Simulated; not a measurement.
Born–Oppenheimer molecular dynamics of CH3Cl2FOSi (9 atoms, charge 0, multiplicity 1). It starts from a rough guess of a transition structure, not a stationary point.

These are results of an electronic-structure code, UHF/6-31G, not measurements.

| Property | Result |
| --- | --- |
| ensemble | NVE (velocity Verlet) |
| time step | 0.5 fs |
| steps asked | 150 |
| starting velocities drawn for | 100 K |
| seed | 722320 |

Frames 0.5 fs apart, positions in Å.

Velocities at 50 fs (Å/ps):

```
Si 20.80 -4.26 10.49
F -14.22 11.01 -6.77
O 9.45 -3.27 15.66
C -18.58 5.86 -19.53
H -2.84 -65.20 34.07
Cl -0.78 -0.03 -5.34
Cl -4.62 -2.08 0.40
H -21.26 -13.53 -21.49
H -26.21 46.42 -19.39
```

```xyz
9
Properties=species:S:1:pos:R:3 time_fs=50 energy_less_start_eV=-2.464 T=2817
Si 0.078 0.831 -0.399
F 1.877 0.759 -0.291
O -0.330 -0.718 0.045
C -1.120 -2.053 0.238
H -0.508 -2.554 0.731
Cl -0.710 2.118 1.284
Cl 0.129 2.288 -2.366
H -1.865 -1.895 0.940
H -1.274 -2.575 -0.634
9
Properties=species:S:1:pos:R:3 time_fs=50.5 energy_less_start_eV=-2.846 T=3226
Si 0.089 0.829 -0.393
F 1.869 0.765 -0.294
O -0.326 -0.720 0.053
C -1.130 -2.050 0.228
H -0.502 -2.591 0.753
Cl -0.711 2.118 1.282
Cl 0.126 2.287 -2.366
H -1.878 -1.901 0.929
H -1.289 -2.551 -0.646
9
Properties=species:S:1:pos:R:3 time_fs=51 energy_less_start_eV=-3.117 T=3525
Si 0.100 0.827 -0.388
F 1.861 0.770 -0.298
O -0.321 -0.721 0.060
C -1.139 -2.045 0.218
H -0.487 -2.635 0.781
Cl -0.711 2.118 1.279
Cl 0.124 2.285 -2.365
H -1.896 -1.904 0.919
H -1.306 -2.529 -0.664
9
Properties=species:S:1:pos:R:3 time_fs=51.5 energy_less_start_eV=-3.226 T=3649
Si 0.111 0.825 -0.383
F 1.853 0.776 -0.301
O -0.317 -0.723 0.068
C -1.147 -2.040 0.209
H -0.468 -2.681 0.809
Cl -0.711 2.117 1.276
Cl 0.122 2.284 -2.365
H -1.919 -1.905 0.908
H -1.325 -2.507 -0.688
9
Properties=species:S:1:pos:R:3 time_fs=52 energy_less_start_eV=-3.206 T=3632
Si 0.122 0.823 -0.377
F 1.845 0.781 -0.305
O -0.313 -0.726 0.075
C -1.155 -2.035 0.200
H -0.449 -2.725 0.835
Cl -0.712 2.117 1.273
Cl 0.119 2.282 -2.364
H -1.946 -1.903 0.897
H -1.345 -2.485 -0.717
9
Properties=species:S:1:pos:R:3 time_fs=52.5 energy_less_start_eV=-3.107 T=3525
Si 0.134 0.821 -0.372
F 1.836 0.787 -0.308
O -0.310 -0.728 0.082
C -1.162 -2.030 0.191
H -0.432 -2.765 0.857
Cl -0.712 2.117 1.270
Cl 0.117 2.281 -2.363
H -1.974 -1.899 0.885
H -1.367 -2.463 -0.750
9
Properties=species:S:1:pos:R:3 time_fs=53 energy_less_start_eV=-2.967 T=3372
Si 0.145 0.819 -0.366
F 1.827 0.793 -0.311
O -0.307 -0.730 0.089
C -1.168 -2.025 0.184
H -0.420 -2.800 0.872
Cl -0.712 2.117 1.266
Cl 0.114 2.279 -2.362
H -2.004 -1.893 0.871
H -1.389 -2.441 -0.784
9
Properties=species:S:1:pos:R:3 time_fs=53.5 energy_less_start_eV=-2.815 T=3206
Si 0.157 0.818 -0.360
F 1.818 0.798 -0.315
O -0.303 -0.733 0.095
C -1.173 -2.020 0.177
H -0.413 -2.828 0.881
Cl -0.712 2.116 1.263
Cl 0.112 2.277 -2.361
H -2.033 -1.886 0.855
H -1.412 -2.417 -0.818
9
Properties=species:S:1:pos:R:3 time_fs=54 energy_less_start_eV=-2.676 T=3054
Si 0.169 0.816 -0.355
F 1.809 0.804 -0.318
O -0.301 -0.735 0.102
C -1.178 -2.016 0.171
H -0.412 -2.850 0.883
Cl -0.712 2.116 1.260
Cl 0.109 2.275 -2.360
H -2.061 -1.877 0.836
H -1.433 -2.392 -0.851
9
Properties=species:S:1:pos:R:3 time_fs=54.5 energy_less_start_eV=-2.568 T=2935
Si 0.180 0.815 -0.349
F 1.800 0.809 -0.322
O -0.298 -0.738 0.108
C -1.182 -2.011 0.165
H -0.417 -2.865 0.877
Cl -0.712 2.115 1.256
Cl 0.106 2.273 -2.358
H -2.087 -1.866 0.815
H -1.452 -2.366 -0.880
9
Properties=species:S:1:pos:R:3 time_fs=55 energy_less_start_eV=-2.507 T=2869
Si 0.192 0.813 -0.343
F 1.791 0.815 -0.325
O -0.296 -0.741 0.114
C -1.186 -2.007 0.160
H -0.429 -2.872 0.864
Cl -0.712 2.115 1.253
Cl 0.104 2.270 -2.357
H -2.109 -1.854 0.791
H -1.470 -2.338 -0.904
9
Properties=species:S:1:pos:R:3 time_fs=55.5 energy_less_start_eV=-2.503 T=2864
Si 0.203 0.812 -0.338
F 1.783 0.820 -0.328
O -0.294 -0.743 0.120
C -1.189 -2.004 0.155
H -0.447 -2.872 0.843
Cl -0.712 2.114 1.249
Cl 0.101 2.268 -2.355
H -2.128 -1.841 0.764
H -1.485 -2.308 -0.923
```

Of the whole run (75 fs, mean temperature of the second half 2967 K): The conserved energy stayed within 3 meV per atom of its start (net change -0.38 meV per atom), so there is no drift, though single steps change it by up to 25 meV in the whole system, a sign of fast motions only just resolved. The kinetic energy rose, since the run started high on the potential surface and went downhill. A run of 0.075 ps of so small a system gives no equilibrium averages. The orbitals were unrestricted but ended closed-shell. Limits of this set-up: no polarisation functions.

Run time: 7.4 min on 1 thread of Arm Neoverse V1, with other jobs on the host, peak memory 0.21 GiB.
